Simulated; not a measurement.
Reactions of `N#CCOCF`.

Isolated molecules relaxed with PBE0-D4/def2-TZVP; ΔE leaves out vibrations. CBS: MP2 limit from def2 TZ/QZ plus the TZ coupled-cluster correction, frozen cores. This one scheme is used for every species. Functionals use def2-TZVPP. One conformer a species, not always the lowest.

| reaction | CCSD(T)/CBS(def2) (kJ/mol) |
| --- | --- |
| `N#CCOCF` + silanol → `N#CO[SiH3]` + `COCF` | ? |
| `N#CCOCF` + CH₃OH → `N#CCCO` + `OCF` | -71 |
| `N#CCOCF` + H₂S → `FCOCS` + `C#N` | 21 |
| `N#CCOCF` + H₂ → `COCF` + `C#N` | -47 |
| `N#CCOCF` + `OCF` → `N#COCF` + `COCF` | 74 |

Problem. Fill in the missing values. (An estimate is asked.)

Solution. The calculation gave: `N#CCOCF` + silanol → `N#CO[SiH3]` + `COCF`: +58.1 kJ/mol.

Largest T1 diagnostic: 0.014, for `C#N`.

Wall-clock times of runs on species here: PBE0-D4/def2-TZVP vibrational analysis (10 runs), 0.15 to 97 s each. They ran on 2 to 4 threads of Arm Neoverse V1 or Intel Xeon Platinum 8375C (where recorded). Some shared hosts; development build.
